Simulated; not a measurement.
P+, configuration [Ne] 3s2 3p2. Calculated with a radial shooting solver on a logarithmic mesh with Libxc functionals: scalar-relativistic Kohn-Sham, B86b exchange with PBE correlation, spin-unpolarised, spherical densities, finite nucleus; Fermi nuclear charge, rms radius 3.1889 fm.

Unscreened Slater integrals over Kohn-Sham orbitals (cm^-1).

integral    value
F0(3p,3p)   93009
F2(3p,3p)   47016
F0(3p,3s)   99982
G1(3p,3s)   65748
F0(3p,2p)  126990
F2(3p,2p)   19900
G0(3p,2p)  7984.7
G2(3p,2p)  7821.9
F0(3p,2s)  125820
G1(3p,2s)  6173.5
F0(3s,3s)  108810
F0(3s,2p)  144760
G1(3s,2p)   10275
F0(3s,2s)  143730
G0(3s,2s)  8194.9
F0(2p,2p)  416060
F2(2p,2p)  191650
F0(2p,2s)  396210
G1(2p,2s)  235680
F0(2s,2s)  383210

Derived for the open shells (J is the average intra-shell exchange parameter used in DFT+U). 3p: J = F2/5 = 9403 cm^-1; in LS coupling 1D lies 6 F2/25 = 11280 cm^-1 above 3P.

Time and hardware: the run behind this took 0.07 s of wall time on one thread (processor not recorded).
